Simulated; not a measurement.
input.yaml

```yaml
crystal:
  periodic: [false, false, false]
  atoms:
    - { symbol: B, position_ang: [0.0, 0.0, 0.0] }
    - { symbol: H, position_ang: [0.0, 0.0, 1.54] }
    - { symbol: O, position_ang: [1.2211, 0.0, -0.705] }
    - { symbol: H, position_ang: [1.5209, -0.9519, -0.8599] }
    - { symbol: F, position_ang: [-1.1431, 0.0, -0.66] }
    - { symbol: O, position_ang: [0.0766, 1.621, 0.5392] }
    - { symbol: C, position_ang: [0.5817, 2.0371, 1.7994] }
    - { symbol: H, position_ang: [0.8819, 1.1469, 2.3906] }
    - { symbol: H, position_ang: [1.4635, 2.6937, 1.6467] }
    - { symbol: H, position_ang: [-0.2049, 2.5965, 2.3475] }
    - { symbol: H, position_ang: [0.0407, 0.8604, 1.537] }
basis:
  gaussian: { orbitals: cc-pVDZ }
hamiltonian:
  xc: pbe
relax:
  f_tol: 0.15
  max_steps: 25
  restrain:
    - { distance: [0, 5], at: 2.61, k: 30.0 }
    - { distance: [10, 1], at: 1.86, k: 30.0 }
    - { distance: [0, 1], at: 1.19, k: 30.0 }
    - { distance: [10, 5], at: 1.01, k: 30.0 }
```

Launched with:

```bash
$ dft run input.yaml --threads 2 --pin off --max-ram 3072MiB --backend cpu --events-out ev --progress --plain --runs-dir out
```

Hardware: 2 threads of Arm Neoverse V2, with other jobs on the host.

Problem. Roughly how long does this run take, and how much memory?

Solution. 28 s, with a peak of 0.14 GiB, for 18 ionic steps.
